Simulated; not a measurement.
Nudged elastic band run: AlH6NOSi

The input (input.yaml):

```yaml
crystal:
  periodic: [false, false, false]
  atoms:
    - { symbol: Al, position_ang: [-0.092767, -0.216234, 0.436182] }
    - { symbol: H, position_ang: [-0.380204, 0.037194, 1.963356] }
    - { symbol: O, position_ang: [1.387103, -0.85775, -0.071958] }
    - { symbol: Si, position_ang: [2.861338, -1.460576, -0.371055] }
    - { symbol: H, position_ang: [2.76403, -2.845163, -0.876517] }
    - { symbol: H, position_ang: [3.558969, -0.646151, -1.388098] }
    - { symbol: H, position_ang: [3.687784, -1.474649, 0.85398] }
    - { symbol: "N", position_ang: [-1.318631, 0.169515, -0.776047] }
    - { symbol: H, position_ang: [-2.217116, 0.550193, -0.563601] }
    - { symbol: H, position_ang: [-1.218905, 0.042123, -1.76124] }
basis:
  gaussian: { orbitals: "6-31G*" }
hamiltonian:
  xc: hf
neb:
  order_check: false
  images: 7
  f_tol: 0.05
  max_iterations: 60
  final_atoms:
    - { symbol: Al, position_ang: [-1.06658169, -0.40186963, 0.77215009] }
    - { symbol: H, position_ang: [1.50243967, -0.45072428, 1.78252603] }
    - { symbol: O, position_ang: [1.2048466, -0.45839064, 0.88071094] }
    - { symbol: Si, position_ang: [2.22708744, -1.19422998, -0.24571472] }
    - { symbol: H, position_ang: [1.70191582, -2.50383935, -0.64065321] }
    - { symbol: H, position_ang: [2.38411348, -0.30695753, -1.40128591] }
    - { symbol: H, position_ang: [3.52344455, -1.36321985, 0.4366682] }
    - { symbol: "N", position_ang: [-0.80157852, -0.15700985, -1.01813519] }
    - { symbol: H, position_ang: [-1.55153244, -0.27060373, -1.67315082] }
    - { symbol: H, position_ang: [-0.09255391, 0.40534685, -1.44811341] }
  initial_path:
    images:
      - { positions_ang: [[-0.092767, -0.216234, 0.436182], [-0.380204, 0.037194, 1.963356], [1.387103, -0.85775, -0.071958], [2.861338, -1.460576, -0.371055], [2.76403, -2.845163, -0.876517], [3.558969, -0.646151, -1.388098], [3.687784, -1.474649, 0.85398], [-1.318631, 0.169515, -0.776047], [-2.217116, 0.550193, -0.563601], [-1.218905, 0.042123, -1.76124]] }
      - { positions_ang: [[-0.07380523, -0.17127105, 0.33479415], [-0.03309991, -0.00868195, 1.83677577], [1.52100149, -0.65382845, 0.05310211], [2.84652176, -1.43579144, -0.31003635], [2.54950272, -2.70756819, -0.8582004], [3.62564429, -0.71105658, -1.30684771], [3.62585359, -1.6139796, 0.89102147], [-1.40178768, 0.13397299, -0.82575504], [-2.24042623, 0.21193614, -0.66473981], [-1.3878038, 0.25477013, -1.70511219]] }
      - { positions_ang: [[-0.05484347, -0.1263081, 0.2334063], [0.31400419, -0.05455789, 1.71019553], [1.65489998, -0.44990689, 0.17816222], [2.83170552, -1.41100688, -0.24901771], [2.33497545, -2.56997337, -0.8398838], [3.69231959, -0.77596217, -1.22559743], [3.56392318, -1.75331021, 0.92806295], [-1.48494436, 0.09843098, -0.87546307], [-2.26373647, -0.12632073, -0.76587862], [-1.5567026, 0.46741726, -1.64898438]] }
      - { positions_ang: [[-0.0358817, -0.08134515, 0.13201845], [0.66110828, -0.10043384, 1.5836153], [1.78879847, -0.24598534, 0.30322233], [2.81688928, -1.38622232, -0.18799906], [2.12044817, -2.43237856, -0.8215672], [3.75899488, -0.84086775, -1.14434714], [3.50199277, -1.89264081, 0.96510442], [-1.56810105, 0.06288897, -0.92517111], [-2.2870467, -0.46457759, -0.86701743], [-1.7256014, 0.6800644, -1.59285657]] }
      - { positions_ang: [[-0.01691994, -0.0363822, 0.03063061], [1.00821237, -0.14630978, 1.45703506], [1.92269696, -0.04206379, 0.42828244], [2.80207304, -1.36143776, -0.12698041], [1.90592089, -2.29478375, -0.8032506], [3.82567017, -0.90577333, -1.06309685], [3.44006236, -2.03197142, 1.00214589], [-1.65125773, 0.02734695, -0.97487915], [-2.31035693, -0.80283446, -0.96815623], [-1.8945002, 0.89271153, -1.53672875]] }
      - { positions_ang: [[-0.27933537, -0.12775405, 0.21601048], [1.1317692, -0.22241341, 1.53840781], [1.74323437, -0.1461455, 0.54138956], [2.65832664, -1.31963582, -0.15666399], [1.85491962, -2.34704765, -0.76260125], [3.465281, -0.75606938, -1.14764412], [3.46090791, -1.86478352, 0.86077647], [-1.43883793, -0.01874225, -0.98569316], [-2.12065081, -0.66977677, -1.14440488], [-1.44401363, 0.77087036, -1.51457492]] }
      - { positions_ang: [[-0.54175081, -0.21912591, 0.40139035], [1.25532602, -0.29851703, 1.61978055], [1.56377178, -0.25022721, 0.65449669], [2.51458024, -1.27783387, -0.18634757], [1.80391836, -2.39931155, -0.72195191], [3.10489183, -0.60636543, -1.23219138], [3.48175345, -1.69759563, 0.71940705], [-1.22641813, -0.06483145, -0.99650717], [-1.93094469, -0.53671909, -1.32065353], [-0.99352706, 0.64902919, -1.49242108]] }
      - { positions_ang: [[-0.80416625, -0.31049777, 0.58677022], [1.37888284, -0.37462066, 1.70115329], [1.38430919, -0.35430893, 0.76760381], [2.37083384, -1.23603193, -0.21603114], [1.75291709, -2.45157545, -0.68130256], [2.74450265, -0.45666148, -1.31673865], [3.502599, -1.53040774, 0.57803762], [-1.01399832, -0.11092065, -1.00732118], [-1.74123856, -0.40366141, -1.49690217], [-0.54304048, 0.52718802, -1.47026725]] }
      - { positions_ang: [[-1.06658169, -0.40186963, 0.77215009], [1.50243967, -0.45072428, 1.78252603], [1.2048466, -0.45839064, 0.88071094], [2.22708744, -1.19422998, -0.24571472], [1.70191582, -2.50383935, -0.64065321], [2.38411348, -0.30695753, -1.40128591], [3.52344455, -1.36321985, 0.4366682], [-0.80157852, -0.15700985, -1.01813519], [-1.55153244, -0.27060373, -1.67315082], [-0.09255391, 0.40534685, -1.44811341]] }
```

Launched with:

```bash
$ dft run input.yaml --threads 1 --pin off --max-ram 2048MiB --backend cpu --events-out ev --progress --plain --runs-dir out
```

Output, in part (warnings, iteration lines, the closing report on the highest movable image, with atoms numbered from 0):

```
NEB end point (image 0): max|allowed force component| = 2.220e-2 eV/Å (the criterion of neb.relax_end_points is 1.000e-2)
NEB end point (image 8): max|allowed force component| = 2.954e-2 eV/Å (the criterion of neb.relax_end_points is 1.000e-2)
NEB iter   1: max|band force component| = 1.644e1 eV/Å  barrier→ = 5.6486 eV  barrier← = 3.1705 eV  Δτ_max = 0.1973 Å  (305 SCF iters)
NEB iter   2: max|band force component| = 4.590e0 eV/Å  barrier→ = 4.6432 eV  barrier← = 2.1651 eV  Δτ_max = 0.1986 Å  (218 SCF iters)
NEB iter   3: max|band force component| = 2.225e0 eV/Å  barrier→ = 3.7998 eV  barrier← = 1.3217 eV  Δτ_max = 0.2000 Å  (219 SCF iters)
NEB iter   4: max|band force component| = 1.010e0 eV/Å  barrier→ = 3.2851 eV  barrier← = 0.8070 eV  Δτ_max = 0.1994 Å  (216 SCF iters)
NEB iter   5: max|band force component| = 5.963e-1 eV/Å  barrier→ = 3.5841 eV  barrier← = 1.1060 eV  Δτ_max = 0.1985 Å  (219 SCF iters)
NEB iter   6: max|band force component| = 2.542e0 eV/Å  barrier→ = 3.4311 eV  barrier← = 0.9530 eV  CI = image 4  Δτ_max = 0.1970 Å  (220 SCF iters)
NEB iter   7: max|band force component| = 2.872e0 eV/Å  barrier→ = 3.5564 eV  barrier← = 1.0783 eV  CI = image 4  Δτ_max = 0.1968 Å  (219 SCF iters)
NEB iter   8: max|band force component| = 2.666e0 eV/Å  barrier→ = 3.8571 eV  barrier← = 1.3790 eV  CI = image 4  Δτ_max = 0.1807 Å  (221 SCF iters)
NEB iter   9: max|band force component| = 1.423e0 eV/Å  barrier→ = 4.1502 eV  barrier← = 1.6721 eV  CI = image 4  Δτ_max = 0.1945 Å  (227 SCF iters)
NEB iter  10: max|band force component| = 6.974e-1 eV/Å  barrier→ = 4.1874 eV  barrier← = 1.7093 eV  CI = image 4  Δτ_max = 0.1363 Å  (214 SCF iters)
NEB iter  11: max|band force component| = 3.703e-1 eV/Å  barrier→ = 4.1917 eV  barrier← = 1.7136 eV  CI = image 4  Δτ_max = 0.0663 Å  (216 SCF iters)
NEB iter  12: max|band force component| = 2.065e-1 eV/Å  barrier→ = 4.1863 eV  barrier← = 1.7082 eV  CI = image 4  Δτ_max = 0.2000 Å  (216 SCF iters)
NEB iter  13: max|band force component| = 2.178e0 eV/Å  barrier→ = 4.1800 eV  barrier← = 1.7019 eV  CI = image 4  Δτ_max = 0.0991 Å  (223 SCF iters)
NEB iter  14: max|band force component| = 1.689e0 eV/Å  barrier→ = 4.1734 eV  barrier← = 1.6953 eV  CI = image 4  Δτ_max = 0.1921 Å  (215 SCF iters)
NEB iter  15: max|band force component| = 1.007e0 eV/Å  barrier→ = 4.1686 eV  barrier← = 1.6906 eV  CI = image 4  Δτ_max = 0.0964 Å  (222 SCF iters)
NEB iter  16: max|band force component| = 3.715e-1 eV/Å  barrier→ = 4.1651 eV  barrier← = 1.6870 eV  CI = image 4  Δτ_max = 0.0730 Å  (225 SCF iters)
NEB iter  17: max|band force component| = 1.571e-1 eV/Å  barrier→ = 4.1625 eV  barrier← = 1.6844 eV  CI = image 4  Δτ_max = 0.1471 Å  (220 SCF iters)
NEB iter  18: max|band force component| = 3.190e-1 eV/Å  barrier→ = 4.1608 eV  barrier← = 1.6827 eV  CI = image 4  Δτ_max = 0.0773 Å  (225 SCF iters)
NEB iter  19: max|band force component| = 2.834e-1 eV/Å  barrier→ = 4.1596 eV  barrier← = 1.6815 eV  CI = image 4  Δτ_max = 0.0497 Å  (226 SCF iters)
NEB iter  20: max|band force component| = 1.426e-1 eV/Å  barrier→ = 4.1587 eV  barrier← = 1.6806 eV  CI = image 4  Δτ_max = 0.0773 Å  (230 SCF iters)
NEB iter  21: max|band force component| = 5.267e-1 eV/Å  barrier→ = 4.1581 eV  barrier← = 1.6800 eV  CI = image 4  Δτ_max = 0.0385 Å  (206 SCF iters)
NEB iter  22: max|band force component| = 9.605e-2 eV/Å  barrier→ = 4.1575 eV  barrier← = 1.6794 eV  CI = image 4  Δτ_max = 0.0501 Å  (224 SCF iters)
NEB iter  23: max|band force component| = 8.841e-2 eV/Å  barrier→ = 4.1570 eV  barrier← = 1.6789 eV  CI = image 4  Δτ_max = 0.0762 Å  (221 SCF iters)
NEB iter  24: max|band force component| = 3.223e-1 eV/Å  barrier→ = 4.1565 eV  barrier← = 1.6784 eV  CI = image 4  Δτ_max = 0.0386 Å  (226 SCF iters)
NEB iter  25: max|band force component| = 1.102e-1 eV/Å  barrier→ = 4.1561 eV  barrier← = 1.6780 eV  CI = image 4  Δτ_max = 0.0765 Å  (228 SCF iters)
NEB iter  26: max|band force component| = 1.523e-1 eV/Å  barrier→ = 4.1558 eV  barrier← = 1.6777 eV  CI = image 4  Δτ_max = 0.0385 Å  (227 SCF iters)
NEB iter  27: max|band force component| = 3.058e-1 eV/Å  barrier→ = 4.1557 eV  barrier← = 1.6776 eV  CI = image 4  Δτ_max = 0.0191 Å  (197 SCF iters)
NEB iter  28: max|band force component| = 1.408e-1 eV/Å  barrier→ = 4.1556 eV  barrier← = 1.6775 eV  CI = image 4  Δτ_max = 0.0330 Å  (189 SCF iters)
NEB iter  29: max|band force component| = 6.570e-2 eV/Å  barrier→ = 4.1556 eV  barrier← = 1.6775 eV  CI = image 4  Δτ_max = 0.0379 Å  (186 SCF iters)
NEB iter  30: max|band force component| = 4.075e-1 eV/Å  barrier→ = 4.1556 eV  barrier← = 1.6775 eV  CI = image 4  Δτ_max = 0.0192 Å  (185 SCF iters)
NEB iter  31: max|band force component| = 9.784e-2 eV/Å  barrier→ = 4.1555 eV  barrier← = 1.6774 eV  CI = image 4  Δτ_max = 0.0384 Å  (185 SCF iters)
NEB iter  32: max|band force component| = 9.716e-2 eV/Å  barrier→ = 4.1555 eV  barrier← = 1.6774 eV  CI = image 4  Δτ_max = 0.0384 Å  (195 SCF iters)
NEB iter  33: max|band force component| = 6.584e-2 eV/Å  barrier→ = 4.1554 eV  barrier← = 1.6774 eV  CI = image 4  Δτ_max = 0.0384 Å  (193 SCF iters)
NEB iter  34: max|band force component| = 2.114e-1 eV/Å  barrier→ = 4.1554 eV  barrier← = 1.6773 eV  CI = image 4  Δτ_max = 0.0193 Å  (193 SCF iters)
NEB iter  35: max|band force component| = 5.398e-2 eV/Å  barrier→ = 4.1554 eV  barrier← = 1.6773 eV  CI = image 4  Δτ_max = 0.0282 Å  (189 SCF iters)
NEB iter  36: max|band force component| = 5.229e-2 eV/Å  barrier→ = 4.1553 eV  barrier← = 1.6772 eV  CI = image 4  Δτ_max = 0.0390 Å  (188 SCF iters)
NEB iter  37: max|band force component| = 1.894e-1 eV/Å  barrier→ = 4.1553 eV  barrier← = 1.6772 eV  CI = image 4  Δτ_max = 0.0192 Å  (184 SCF iters)
NEB iter  38: max|band force component| = 6.029e-2 eV/Å  barrier→ = 4.1552 eV  barrier← = 1.6771 eV  CI = image 4  Δτ_max = 0.0257 Å  (186 SCF iters)
NEB iter  39: max|band force component| = 2.256e-2 eV/Å  barrier→ = 4.1552 eV  barrier← = 1.6771 eV  CI = image 4  Δτ_max = 0.0000 Å  (418 SCF iters)
Total energy: -18057.45948832 eV, -663.5993964103 hartree
Atom 0 at    -0.450039    -0.056012     0.596908 Å, force    -0.000221    -0.000045    -0.000485 eV/Å
Atom 1 at     0.898217    -0.478825     1.567494 Å, force    -0.001663    -0.003442     0.000492 eV/Å
Atom 2 at     1.247422    -0.759474     0.344290 Å, force     0.002384     0.003900     0.000260 eV/Å
Atom 3 at     2.691072    -1.357570    -0.223466 Å, force    -0.000786    -0.000644    -0.000050 eV/Å
Atom 4 at     2.534985    -2.756513    -0.658598 Å, force     0.000268    -0.000446     0.001215 eV/Å
Atom 5 at     3.166098    -0.550455    -1.361523 Å, force    -0.000823    -0.000767    -0.000907 eV/Å
Atom 6 at     3.681140    -1.296835     0.864497 Å, force     0.000413     0.000964    -0.000505 eV/Å
Atom 7 at    -1.381283     0.142894    -0.903649 Å, force     0.000245    -0.000009    -0.000280 eV/Å
Atom 8 at    -2.310097     0.505687    -0.965026 Å, force     0.000052     0.000204     0.000212 eV/Å
Atom 9 at    -1.045915    -0.094394    -1.815925 Å, force     0.000131     0.000284     0.000048 eV/Å
Dipole moment:     0.000455    -0.035412    -0.356759 e Å
```

The run converged. Neighbouring images differ by up to 1.9 eV, so the band resolves the path poorly. A vibrational analysis at the climbing image gives one clearly imaginary mode, 2019i cm⁻¹, and a faint second one (34i cm⁻¹) that may be numerical noise or a soft torsion: probably a first-order saddle point. The orbitals stay closed-shell, which can raise the energy where a bond breaks towards radicals; this wasn't checked here.

Final band (atoms are numbered from 1 in the order of the input):

| image | path coordinate (Å) | energy (kJ/mol) | Al1–H2 (Å) | H2–O3 (Å) |
| --- | --- | --- | --- | --- |
| 0 | 0.00 | 0.0 | 1.57 | 2.84 |
| 1 | 0.50 | 11.6 | 1.57 | 2.70 |
| 2 | 0.99 | 70.5 | 1.57 | 2.35 |
| 3 | 1.49 | 218.7 | 1.59 | 1.86 |
| 4 | 1.98 | 400.9 | 1.71 | 1.30 |
| 5 | 2.82 | 253.3 | 2.51 | 0.95 |
| 6 | 3.65 | 244.2 | 2.82 | 0.95 |
| 7 | 4.49 | 240.9 | 2.76 | 0.95 |
| 8 | 5.32 | 239.1 | 2.76 | 0.95 |

Time of the run: 6 min on 1 thread of Arm Neoverse V2, with other jobs on the host, peak memory 0.14 GiB.
